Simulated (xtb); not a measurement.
Input for xtb:
```
$ xtb mol.xyz --gfn 2 --chrg 1 --uhf 2 --json

# file mol.xyz
17

C      2.06786214     1.74813003    -0.40400846
C      0.94744866     1.17771277    -0.10424235
Si    -0.26267662    -0.19972994     0.05641011
C     -0.70919004    -0.37488162     1.90150174
C     -1.80525477     0.25556010    -0.96722848
C      0.42809799    -1.87456898    -0.57640950
H      2.24392170     2.80739708    -0.24657127
H      2.92197778     1.22572443    -0.83410363
H     -1.43197317    -1.17002222     2.05988663
H     -1.13933223     0.54240514     2.29074624
H      0.16790572    -0.60475005     2.49848666
H     -2.25043938     1.18136668    -0.61700064
H     -1.55643430     0.38754955    -2.01566091
H     -2.56445753    -0.51865903    -0.90469755
H      1.31483648    -2.16476627    -0.02132360
H     -0.30374718    -2.67051690    -0.47201190
H      0.70143109    -1.81122300    -1.62516930
```

Task: What does this run give for the total energy, partial charges in atom order?

Result: 
| Item | Result |
|---|---|
| total energy | -17.4156 Eh |
| partial charges in atom order | C1 -0.04, C2 -0.09, Si3 0.55, C4 -0.18, C5 -0.18, C6 -0.19, H7 0.15, H8 0.13, H9 0.09, H10 0.10, H11 0.09, H12 0.10, H13 0.09, H14 0.09, H15 0.09, H16 0.10, H17 0.09 |
